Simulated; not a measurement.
The aim was a calculation of F2Sn, singlet, at a GFN2-xTB geometry (such geometries of metal compounds can be far from the true shape) (core potentials on Sn) with HF/def2-SV(P).

The input:
Input:
```yaml
crystal:
  periodic: [false, false, false]
  atoms:
    - {symbol: Sn, position_ang: [0.01449829, -0.00777246, 0.34340333]}
    - {symbol: F, position_ang: [0.74067978, 1.44200224, -0.95472046]}
    - {symbol: F, position_ang: [-0.82122585, -1.39882190, -0.95307583]}
basis:
  gaussian:
    orbitals: def2-SV_P_.json
hamiltonian:
  xc: hf
total_charge: 0.5
```
The basis file holds def2-SV(P) in the JSON format of the Basis Set Exchange.

Output, abridged:

```
Error: invalid value for `total_charge`: a molecule in open space takes a whole number
```

Q: What went wrong, and how is it mended?

A: The charge isn't a whole number. The program stops before any SCF cycle: `Error: invalid value for 'total_charge': a molecule in open space takes a whole number`. Mend: a whole number.
```diff
   xc: hf
-total_charge: 0.5
```
The mended run converges to -412.11561 Eh.
